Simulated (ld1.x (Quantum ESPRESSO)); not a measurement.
**Logarithmic derivatives: chromium (Cr), TM**

Cr, norm-conserving Troullier–Martins (Kleinman–Bylander form), made with ld1.x (Quantum ESPRESSO) 7.5 (PBEsol, fully relativistic). Core [Ne], reference 3s2 3p6 3d4 4s2 4p0. Waves: 3p (bound): rc 1.40 bohr; 3d (bound): rc 1.60 bohr; 3s (bound): rc 1.20 bohr. Local part: the s channel. Core correction: none.

Open shells are filled in proportion to 2j + 1 (rel_dist='average').

Occupied shells without a wave of their own: 4s. They enter only through the test configuration that unscreens the potential.

The phase is arctan(r·u′/u) with u = r·R(r), unwrapped; energies in Ry, scanned from -8 to 5 Ry. A pole is an energy at which the radial function vanishes at the test radius. The pseudo phase is shifted by a multiple of π to meet the all-electron one at the reference energy, and phase errors are pseudo minus all-electron; the curves can meet again beyond the range given. Levels narrower than the energy grid can be missing from the lists of poles.

For each channel, where are the poles, and over which energies does the pseudopotential scatter like the atom?

```tsv
channel	radius (bohr)	reference energy (Ry)	poles, all-electron	poles, pseudo	unbroken range about the reference energy with phases within 0.05 rad	phase error 1 Ry above the reference energy (rad)
s	1.76	-5.71	-5.36	-5.36	below -0.2	-0.001
p1/2	1.76	-3.66	-3.16	-3.16	below 1.6	-0.001
p3/2	1.76	-3.59	-3.06	-3.06	below 1.6	-0.001
d3/2	1.76	-0.45	0.49	0.50	below 3.6	+0.002
d5/2	1.76	-0.44	0.50	0.51	below 3.6	+0.002
```

Phases in the p1/2 channel:

| E (Ry) | all-electron | pseudo |
| --- | --- | --- |
| -8.00 | 1.337 | 1.337 |
| -7.52 | 1.325 | 1.324 |
| -7.04 | 1.310 | 1.309 |
| -6.56 | 1.290 | 1.290 |
| -6.08 | 1.265 | 1.264 |
| -5.60 | 1.226 | 1.226 |
| -5.12 | 1.162 | 1.160 |
| -4.64 | 1.016 | 1.014 |
| -4.16 | 0.394 | 0.390 |
| -3.68 | -1.211 | -1.211 |
| -3.20 | -1.556 | -1.557 |
| -2.72 | -1.668 | -1.669 |
| -2.24 | -1.730 | -1.732 |
| -1.76 | -1.775 | -1.778 |
| -1.28 | -1.814 | -1.818 |
| -0.80 | -1.853 | -1.859 |
| -0.32 | -1.895 | -1.903 |
| 0.16 | -1.945 | -1.957 |
| 0.64 | -2.007 | -2.026 |
| 1.12 | -2.089 | -2.119 |
| 1.60 | -2.206 | -2.258 |
| 2.08 | -2.382 | -2.475 |
| 2.56 | -2.660 | -2.826 |
| 3.04 | -3.073 | -3.310 |
| 3.52 | -3.541 | -3.763 |
| 4.00 | -3.906 | -4.066 |
| 4.48 | -4.141 | -4.254 |
| 4.96 | -4.291 | -4.374 |

The calculation behind this needed 5.7 s (wall time) on one thread (processor not recorded).
